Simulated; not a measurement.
Reactions of `CC[SiH2][AlH2]`.

Calculated with an electronic-structure code (gas phase, PBE0-D4/def2-TZVP geometries, no zero-point term in ΔE). CCSD(T)/CBS is the MP2 limit (def2-TZVPP, def2-QZVPP) plus CCSD(T) − MP2 in def2-TZVPP, frozen cores. This one scheme is used for every species, atoms too. Double bonds are as drawn, so ΔE can hold a change between cis and trans. DFT in def2-TZVPP. No spin–orbit coupling; open shells (•) take unrestricted orbitals. Spin–orbit coupling would lower the free atoms: a little for Al, C, Si. def2 core potentials past Kr. Bonds to I, Se are less sure, by a few kJ/mol each and by 10 to 20 or more in all where they break to atoms, as the def2 sets lack core-valence functions. Scalar relativity is left out up to krypton. Each species was taken in one conformer, which may not be the lowest.

```csv
reaction,CCSD(T)/CBS(def2) (kcal/mol)
`CC[SiH2][AlH2]` → `C[SiH2][CH2][AlH2]`,?
`CC[SiH2][AlH2]` → Al• + 2 C• + 9 H• + Si•,1021.6
`CC[SiH2][AlH2]` + `C/C=C/S` → `C/C=C\[S][AlH2]` + `CC[SiH3]`,-28.6
`CC[SiH2][AlH2]` + `NBN` → `CCNBN` + `[AlH2][SiH3]`,12.9
`CC[SiH2][AlH2]` + H₂Se → `CC[SiH2][SeH]` + `[AlH3]`,?
`CC[SiH2][AlH2]` + HI → `CC[SiH2]I` + `[AlH3]`,-22.5
`CC[SiH2][AlH2]` + `O=CN[SiH3]` → `O=C[N]([AlH2])[SiH3]` + `CC[SiH3]`,-23.1
`CC[SiH2][AlH2]` + `N[Si]1(Cl)CO1` → `[AlH2][NH][Si]1(Cl)CO1` + `CC[SiH3]`,-26.3
```

Task: Fill in the missing values. (Estimate.)

Result: The calculation gave: `CC[SiH2][AlH2]` → `C[SiH2][CH2][AlH2]`: -15.9 kcal/mol; `CC[SiH2][AlH2]` + H₂Se → `CC[SiH2][SeH]` + `[AlH3]`: -16.1 kcal/mol.

Largest T1 diagnostic: 0.018, for Al•.

Wall times of runs on species here (2 to 14 atoms): PBE0-D4/def2-TZVPP single point (17 runs), 0.35 to 4 s each; PBE0-D4/def2-TZVP relaxation (17 runs), 1.1 to 69 s each; MP2/def2-QZVPP single point (13 runs), 12 to 30 s each; CCSD(T)/def2-TZVPP single point (17 runs), 0.8 s to 4.4 min each. They ran on 2 to 4 threads of various AMD EPYC, Arm Neoverse and Intel Xeon processors (where recorded). Some hosts were shared, so the times are rough. The program was a development build.
